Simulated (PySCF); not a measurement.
## Cf⁷⁴⁺: ionisation energy

Cf⁷⁴⁺ [Ar] 3d6 [3d3/2^4 3d5/2^2, M_J = 4] → Cf⁷⁵⁺ [Ar] 3d5 [3d3/2^4 3d5/2^1, M_J = 5/2], as a difference of total energies. Computed with PySCF 2.14 in an even-tempered Gaussian basis (15 s from 28 bohr⁻², ratio 2.8; 13 p from 37 bohr⁻², ratio 2.8; 8 d from 37 bohr⁻², ratio 2.8; 3 f from 120 bohr⁻², ratio 3), with the two-component X2C-1e Hamiltonian. Correlated levels: [Ne] frozen; the 72 highest virtual spinors dropped. "Screened" scales the spin-orbit matrix elements by Boettger's factors to mimic the two-electron term; Breit and QED terms are absent.

```
                    method  ionisation energy (eV)
           GHF (spin-free)                  9566.1
          GMP2 (spin-free)                  9567.1
 GHF (screened spin-orbit)                  9483.4
GMP2 (screened spin-orbit)                  9483.1
```

Breit and QED terms and the two-electron picture change are absent.

The spin-free rows relax to the high-spin LS determinant and lack the spin-orbit shift.

The labels give the starting determinants; with spin-orbit coupling the two ends relaxed to ⟨J²⟩ = 20.00, ⟨L²⟩ = 14.08, ⟨S²⟩ = 2.76 and ⟨J²⟩ = 8.75, ⟨L²⟩ = 7.42, ⟨S²⟩ = 2.68.

For comparison: 9480 ± 90 eV (theoretical estimate listed by NIST; NIST Atomic Spectra Database, ionization energies).
